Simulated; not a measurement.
C2H5B3⁺, that is closo-1,5-C2B3 with one electron fewer, relaxed as a doublet with UKS PBE0-D4/def2-SVP, starting from the PBE0-D4/def2-SVP geometry of the neutral singlet. Force threshold 0.02 eV/Å.

Start:

Cartesian coordinates in Å:
```
B 0.300 -0.539 0.868
B -0.357 0.999 0.090
C -1.055 -0.388 0.124
C 1.055 0.388 -0.124
B 0.057 -0.460 -0.958
H 0.637 -1.145 1.844
H -0.759 2.123 0.192
H -2.067 -0.761 0.242
H 2.067 0.761 -0.242
H 0.121 -0.978 -2.036
```

Estimate the energy that the relaxation releases and the steps that it takes.

32.8 kJ/mol, in 9 steps; 59 s on 2 threads of Arm Neoverse N1 on a shared host. The force fell under the threshold at step 7, but the optimiser went on. No frequencies were taken in this run, so the end may be a saddle point.

Does the start keep its bonding and symmetry?

By distances, no bond broke or formed. The bond that changes most is B1–B5, from 1.84 to 2.04 Å (atoms count from 1). Point group D3h at the start, C2v at the end, both within 0.05 Å.

Predict the relaxed structure.


```xyz
10

B     0.289   -0.475    0.972
B    -0.361    1.009    0.091
C    -1.037   -0.454    0.118
C     1.083    0.326   -0.130
B     0.020   -0.388   -1.051
H     0.612   -1.034    1.974
H    -0.760    2.126    0.192
H    -2.032   -0.890    0.232
H     2.122    0.638   -0.254
H     0.064   -0.857   -2.145
```
Bond lengths: 6 × B–C 1.58 to 1.61 Å; 2 × B–B 1.84 Å; 3 × B–H 1.19 Å; 2 × C–H 1.09 Å.
